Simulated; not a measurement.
Results of a calculation; reference values are marked as such.
All-electron atom: Db3+ in [Hg] 5f14 6p5.5 6d2 7p0.5 (fractional occupations, a model configuration). Code: a radial shooting solver on a logarithmic mesh with Libxc functionals. Model: Dirac Kohn-Sham, PBEsol, spin-unpolarised, spherical densities, finite nucleus; open shells fill j = l - 1/2 first; Fermi nuclear charge, rms radius 5.96 fm (estimated from 0.836 A^(1/3) + 0.57 fm).

Normalised radial functions P(r) = r R(r) (large component), r in bohr:

r,6p1/2,5f7/2
0.0007746,0.0215,0.0000
0.000909,0.0245,0.0000
0.001067,0.0278,0.0000
0.001242,0.0315,0.0000
0.001457,0.0358,0.0000
0.00171,0.0409,0.0000
0.002007,0.0468,0.0000
0.002355,0.0536,0.0000
0.002764,0.0615,0.0000
0.003243,0.0706,0.0000
0.003806,0.0811,0.0000
0.004466,0.0931,0.0000
0.005241,0.1068,0.0000
0.006102,0.1213,0.0000
0.00716,0.1381,0.0001
0.008403,0.1560,0.0002
0.009861,0.1743,0.0003
0.01157,0.1920,0.0005
0.01358,0.2073,0.0009
0.01594,0.2178,0.0016
0.0187,0.2203,0.0028
0.02195,0.2110,0.0048
0.02575,0.1859,0.0083
0.03022,0.1415,0.0139
0.03518,0.0798,0.0225
0.04129,-0.0042,0.0367
0.04845,-0.1008,0.0584
0.05686,-0.1966,0.0906
0.06672,-0.2713,0.1365
0.0783,-0.3006,0.1989
0.09189,-0.2626,0.2785
0.1078,-0.1481,0.3727
0.1265,0.0292,0.4729
0.1485,0.2263,0.5631
0.1729,0.3708,0.6185
0.2029,0.4104,0.6188
0.2381,0.2925,0.5348
0.2794,0.0322,0.3529
0.3278,-0.2864,0.0790
0.3847,-0.5332,-0.2563
0.4515,-0.5863,-0.6012
0.5298,-0.3924,-0.8947
0.6218,0.0009,-1.0854
0.7296,0.4650,-1.1495
0.8562,0.8527,-1.0959
0.9968,1.0574,-0.9651
1.17,1.0751,-0.7822
1.373,0.9295,-0.5890
1.611,0.6971,-0.4122
1.89,0.4552,-0.2669
2.218,0.2574,-0.1585
2.603,0.1245,-0.0853
3.055,0.0505,-0.0409
3.585,0.0167,-0.0170
4.207,0.0044,-0.0060
4.898,0.0010,-0.0019
5.748,0.0001,-0.0004
6.745,0.0000,-0.0001
7.915,0.0000,0.0000
9.289,0.0000,0.0000
10.9,0.0000,0.0000

6p1/2: eigenvalue -83.991 eV, 4 radial nodes at r = 0.0410, 0.124, 0.284, 0.622 bohr, <r> = 1.21 bohr, 90 % of the charge inside 1.74 bohr. 5f7/2: eigenvalue -51.003 eV, 1 radial node at r = 0.341 bohr, <r> = 0.908 bohr, 90 % of the charge inside 1.41 bohr.

Cost: the calculation behind this took 0.23 s of wall time on one thread (processor not recorded).
